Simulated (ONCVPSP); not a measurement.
**Pseudopotential generation for magnesium: ONCV, PBEsol, non-relativistic.**

- Element: magnesium (Mg)
- Generator: ONCVPSP 4.0.1
- Type: optimised norm-conserving Vanderbilt (ONCV)
- Functional: PBEsol
- Relativity: non-relativistic
- Frozen core: [Ne]
- Valence charge: 2
- Reference configuration: 3s0.5 (charge +1.5)
- Partial waves: 3s: rc 1.95 bohr, ncon 4, nbas 8, qcut 3.4 1/bohr, 2 projectors, debl 1 Ha; p scattering state at 0.27 Ha: rc 2.10 bohr, ncon 4, nbas 7, qcut 3.7 1/bohr, 3 projectors, debl 1.3 Ha; d scattering state at 0.34 Ha: rc 1.90 bohr, ncon 5, nbas 9, qcut 5.4 1/bohr, 2 projectors, debl 1.8 Ha
- Local potential: polynomial inside 1.60 bohr (lpopt 4, dvloc0 4 Ha)
- Core correction: polynomial model core, fcfact 0.65

In the p channel the program set the typed energies aside and used 0.050, 1.350, 2.650 Ha.

All-electron outer shells of the reference configuration (PBEsol, non-relativistic, ld1.x):

```
shell  level (eV)  outermost node (bohr)  outermost maximum (bohr)
   2p      -60.89                      –                      0.48
   3s      -14.79                   0.89                      2.29
```

Estimate the cutoffs (Ha) at which the residual kinetic energy of the hardest occupied pseudo-wave falls to 1 and 0.1 mHa per electron.

4.5 Ha and 6.3 Ha. The cutoffs count occupied waves only; projector 3 of the p channel, the hardest unoccupied one, needs 55 Ha at the loose tolerance.

What does a ghost test show?

No bound ghost flagged but for a GHOST(-) flag that falls on a real empty level of the atom; GHOST(+) flagged for p at 19.6 eV.

Tests: 3s2; 3s1; 3s1.5; 3s1 3p1. Which has the largest error in its energy relative to the reference configuration, and how large is it?

3s2, with +22 meV (all-electron minus pseudo) on -14.43 eV.

Timing: the ONCVPSP run behind this needed 4.7 s on one thread (processor not recorded).
